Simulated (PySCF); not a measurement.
**Electron correlation in Zn (zinc, neutral)**

[Ar] 3d9 4s2 4p1, one real determinant (an excited configuration). Calculation: PySCF 2.14, in x2c-TZVPPall (6s5p4d2f1g, 64 functions); scalar relativity by spin-free X2C-1e. Frozen: [Ar]; 12 electrons correlated.

```csv
level,correlation energy (mhartree)
CCSD,-387.42
(T),-9.48
CCSD(T),-396.90
```

Diagnostics: T1 = 0.024, D1 = 0.1034, largest double amplitude 0.100.

The real determinant used has ⟨L²⟩ near 8 against 12 for a pure F term, so it mixes terms.

Cost of the coupled-cluster step: about 21 core-seconds, for 12 correlated electrons.

The basis was made for the ground configuration and has no added diffuse functions, which can raise the energy of the promoted electron.

The reference is one real determinant that mixes LS terms of this configuration.
